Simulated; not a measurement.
All-electron atom: Cf3+ in [Rn] 5f8 6d1 (not the ground configuration). Calculated with a radial shooting solver on a logarithmic mesh with Libxc functionals: scalar-relativistic Kohn-Sham, BLYP, spin-polarised, spherical densities, finite nucleus; open shells are filled with parallel spins first (spin-orbit coupling, left out, can overturn this in heavy ions); Fermi nuclear charge, rms radius 5.84 fm (estimated from 0.836 A^(1/3) + 0.57 fm).

Unscreened Slater integrals over Kohn-Sham orbitals (hartree). They are taken over the spin-up orbitals.

F0(6d,6d): 0.39895
F2(6d,6d): 0.21501
F4(6d,6d): 0.14440
F0(6d,5f): 0.48952
F2(6d,5f): 0.16035
F4(6d,5f): 0.084439
G1(6d,5f): 0.080707
G3(6d,5f): 0.063835
G5(6d,5f): 0.049081
F0(6d,6p): 0.45902
F2(6d,6p): 0.22248
G1(6d,6p): 0.24421
G3(6d,6p): 0.15392
F0(6d,6s): 0.48001
G2(6d,6s): 0.11891
F0(5f,5f): 0.83753
F2(5f,5f): 0.41904
F4(5f,5f): 0.27462
F6(5f,5f): 0.20199
F0(5f,6p): 0.65413
F2(5f,6p): 0.28657
G2(5f,6p): 0.17938
G4(5f,6p): 0.13437
F0(5f,6s): 0.75397
G3(5f,6s): 0.23137
F0(6p,6p): 0.57495
F2(6p,6p): 0.31522
F0(6p,6s): 0.62777
G1(6p,6s): 0.38742
F0(6s,6s): 0.70678

Derived for the open shells (J is the average intra-shell exchange parameter used in DFT+U). 5f: F4/F2 = 0.655, F6/F2 = 0.482, J = (286 F2 + 195 F4 + 250 F6)/6435 = 0.03479 hartree. 6d: Racah B = F2/49 - 5 F4/441 = 0.002751 hartree, C = 35 F4/441 = 0.01146 hartree, C/B = 4.17, F4/F2 = 0.672, J = (F2 + F4)/14 = 0.02567 hartree.

Cost: the run behind this needed 0.27 s (wall time) on one thread (processor not recorded).
